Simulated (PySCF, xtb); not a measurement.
C2H7InO2, SMILES C[CH2][In]([OH])[OH].

GFN2-xTB in xtb at its own geometry gives an orbital gap of 3.35 eV and a dipole moment of 4.44 D.

The structure is a stationary point at B3LYP-D3(BJ)/def2-SVP. The structure was generated by enumeration; whether it is a known compound was not checked. The def2 effective core potentials stand for the cores of In; spin–orbit coupling is left out. One conformer was computed; it need not be the lowest.

What does B3LYP/def2-TZVP (PySCF) give? (The exact figures need the calculation; the answer reports its results.)

gap 6.14 eV (levels -7.60 and -1.46 eV), dipole 3.36 D.
